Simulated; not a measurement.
The numbers below are computed, except where a source is named.
The mercury ion Hg4+, 76 electrons, occupied as [Kr] 4d10 4f14 5s1.5 5p6 5d8 6d0.5 (fractional occupations, a model configuration). Level of theory: Dirac Kohn-Sham, LDA (Slater exchange, Perdew-Wang correlation), spin-unpolarised, spherical densities, point nucleus; open shells are shared between the two j in proportion to 2j + 1 (a radial shooting solver on a logarithmic mesh with Libxc functionals).

Normalised radial functions P(r) = r R(r) (large component), r in bohr:

r	6d5/2
0.0006282	0.0000
0.0008582	0.0000
0.001163	0.0000
0.001589	0.0000
0.002171	0.0000
0.002942	0.0001
0.004019	0.0001
0.005447	0.0003
0.007442	0.0007
0.01017	0.0017
0.01378	0.0038
0.01882	0.0083
0.02572	0.0175
0.03485	0.0338
0.04761	0.0611
0.06505	0.0977
0.08816	0.1296
0.1204	0.1288
0.1632	0.0617
0.223	-0.0721
0.3046	-0.1873
0.4129	-0.1620
0.564	0.0353
0.7706	0.2710
1.044	0.3381
1.427	0.1347
1.949	-0.2577
2.642	-0.5802
3.609	-0.6061
4.891	-0.3518
6.682	-0.0989
9.128	-0.0111

6d5/2: eigenvalue -23.021 eV, 3 radial nodes at r = 0.191, 0.539, 1.60 bohr, <r> = 3.39 bohr, 90 % of the charge inside 4.82 bohr.

The run behind this took 0.28 s (wall time) on one thread (processor not recorded).
